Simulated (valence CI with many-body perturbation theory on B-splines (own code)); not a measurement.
**E1 line list for Mt⁴⁶⁺**

Level of theory: valence CI with perturbative core correlation (CI+MBPT): three valence electrons over a frozen Dirac-Fock core [Kr] 4d10 4f14, radial functions for each j: 11 s, 11 p, 9 d, 7 f, 5 g, 2 h, 1 i, with the one-electron correlation potential Σ1 (screened to all orders), the two-electron term Σ2, the three-electron term Σ3, Breit, model QED; selected single and double excitations, second order for the rest (own B-spline code, finite nucleus).

No measured spectrum was set against this ion. As an estimate, large intervals hold to a few tenths of a per cent, small ones and those within an open d or f shell to about a per cent. The list stops below the first excitations out of the core. The start configuration was taken from a lighter ion of the sequence.

Lines 1 to 9 of 9 in falling wavelength, among levels below 2890400 cm⁻¹, chosen from the strongest by gf and those to the six lowest levels. Wavelengths and rates use the calculated energies. Electric multipoles are in the length gauge, E1 and E2 with the static RPA response of the core. Weak lines are less certain than strong ones. Lines between different terms over intervals too small for the method are left out, as are lines whose strength nearly cancels. The highest levels of a list are the least certain.

Levels are named by their leading jj configuration (3d3/2^4 stands for four electrons in 3d with j = 3/2), which in mixed levels can hold well under half, so a name can repeat and another be missing. Letters in brackets count levels of one name in rising energy.

```csv
λ vac (Å),Upper,Lower,A (s⁻¹),S (a.u.) with core polarisation,S without
131.6,(5s 5p1/2 5p3/2) J=3/2 [a],(5s^2 5p3/2) J=3/2,4.74e+09,2.13e-02,2.48e-02
122.0,(5s 5p1/2 5p3/2) J=5/2,(5s^2 5p3/2) J=3/2,2.69e+10,1.45e-01,1.68e-01
116.9,(5s 5p1/2^2) J=1/2,(5s^2 5p1/2) J=1/2,6.14e+10,9.68e-02,1.12e-01
112.1,(5s 5p1/2 5p3/2) J=3/2 [b],(5s^2 5p3/2) J=3/2,3.81e+10,1.06e-01,1.23e-01
111.5,(5s 5p1/2 5p3/2) J=1/2,(5s^2 5p3/2) J=3/2,4.35e+10,5.95e-02,6.91e-02
101.9,(5s^2 5p3/2) J=3/2,(5s 5p1/2^2) J=1/2,1.43e+08,2.99e-04,3.44e-04
38.51,(5s 5p1/2 5p3/2) J=3/2 [a],(5s^2 5p1/2) J=1/2,3.89e+10,4.38e-03,5.01e-03
36.64,(5s 5p1/2 5p3/2) J=3/2 [b],(5s^2 5p1/2) J=1/2,2.29e+12,2.22e-01,2.54e-01
36.57,(5s 5p1/2 5p3/2) J=1/2,(5s^2 5p1/2) J=1/2,3.40e+12,1.64e-01,1.88e-01
```

Time and hardware: the run behind this needed 83 s on one thread of Intel Xeon Platinum 8375C (Ice Lake). The host was shared with other jobs, which can slow a run.
